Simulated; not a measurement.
Program: an electronic-structure code. Geometries: PBE0-D4/def2-TZVP. ΔE: electronic, gas phase. CBS: MP2 limit from def2 TZ/QZ plus the TZ coupled-cluster correction, frozen cores. This one scheme is used for every species. Functionals use def2-TZVPP. B3LYP here is the variant with VWN-RPA as its local correlation; programs differ in this. Each species was taken in one conformer, which may not be the lowest.

Reaction (formal exchange of groups at the Al–Cl bond): `[SiH3][CH2][AlH][Cl]` + `C=N` → `N=[CH][AlH][CH2][SiH3]` + HCl

| level | ΔE (kJ/mol) | difference from CCSD(T)/CBS |
| --- | --- | --- |
| r2SCAN-D4 | 184.2 | 2.6 |
| B3LYP-D4 | 180.6 | -1.0 |
| r2SCAN | 184.7 | 3.1 |
| B3LYP | 182.0 | 0.4 |
| HF/def2-TZVPP | 199.7 | 18.1 |
| MP2/def2-TZVPP | 184.2 | 2.6 |
| SCS-MP2/def2-TZVPP | 183.6 | 2.0 |
| CCSD/def2-TZVPP | 181.8 | 0.2 |
| SCS-MP2/def2-QZVPP | 185.2 | 3.6 |
| CCSD/CBS(def2) | 184.5 | 2.9 |
| CCSD(T)/CBS | 181.6 | 0 |

Largest T1 diagnostic among the species: 0.012.

In def2-TZVPP, CCSD(T) changes the Hartree–Fock value by −20.8 kJ/mol (the triples alone add −2.9 kJ/mol) and MP2 changes it by −15.6 kJ/mol. From PBE to PBE0 (25 % exact exchange), in def2-TZVPP and without D4, ΔE moves by +6.9 kJ/mol.

CCSD(T)/CBS has its own doubt, a few kJ/mol and more with outer-core shells, so smaller differences from it don't rank the levels.

Wall times of runs on species here (2 to 13 atoms): PBE0-D4/def2-TZVPP single point (4 runs), 0.2 to 8.5 s each; CCSD(T)/def2-TZVPP single point (4 runs), 0.25 s to 6.2 min each. They ran on 2 to 4 threads of Intel Xeon Platinum 8175M or Intel Xeon Platinum 8259CL (where recorded). Some hosts were shared, and the program was a development build.
